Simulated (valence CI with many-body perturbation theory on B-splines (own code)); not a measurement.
# Ds29+ in brief

Computed by configuration interaction combined with many-body perturbation theory (CI+MBPT): three valence electrons over a frozen Dirac-Fock core [Xe] 4f14 5d10, radial functions for each j: 8 s, 8 p, 9 d, 9 f, 6 g, 3 h, 2 i, with the one-electron correlation potential Σ1, the two-electron term Σ2, the three-electron term Σ3, Breit, model QED; selected CI, second order for the rest, scaled by the run's own slope (own B-spline code, finite nucleus).

No measured spectrum was set against this ion. As an estimate, large intervals hold to a few tenths of a per cent, small ones and those within an open d or f shell to about a per cent. Core correlation moves these levels by up to 11000 cm⁻¹, and in measured spectra 5 to 20 % of such shifts remained as error; rates that hang on mixing are uncertain with them. The start configuration was taken from a lighter ion of the sequence.

Levels are named by their leading jj configuration (3d3/2^4 stands for four electrons in 3d with j = 3/2), which in mixed levels can hold well under half, so a name can repeat and another be missing.

Rates and lifetimes use the calculated energies. Strong lines usually hold to 10 to 20 %, long lifetimes can be off by a factor of two.

(1) What is the ground level?

(2) How well does LS coupling describe the low levels?

(3) Where does the other parity begin?

(4) What is the ionisation energy?

(5) Name the longest-lived excited levels whose lifetime is computed, and their main decay.

Results:

(1) (5f5/2^3) J=9/2, composition 62 % 5f³ ⁴I° + 31 % 5f³ ²H° + 5 % 5f³ ²G°, g = 0.808.

(2) Among the lowest 20 levels the leading LS term, summed over configurations, holds 52 % on average. For single configurations the figures are 52 % in LS and 95 % in jj coupling. Terms mix most in the J = 9/2 level at 107360 cm⁻¹, where the leading one holds 33 %.

(3) At (5f5/2^2 6s) J=7/2, 73735 cm⁻¹.

(4) 782.23 eV.

(5) (5f5/2^3) J=5/2 at 41650 cm⁻¹ lives 206 ms, mostly by M1 to (5f5/2^3) J=3/2; (5f5/2^2 5f7/2) J=15/2 at 90080 cm⁻¹ lives 44.0 ms, mostly by M1 to (5f5/2^2 5f7/2) J=13/2. The lifetime of (5f5/2^3) J=3/2 is too uncertain to give, and may be longer.

Timing: the calculation behind this took 3.1 min (wall time) on one thread of Intel Xeon at 2.3 GHz. The host was shared with other jobs.
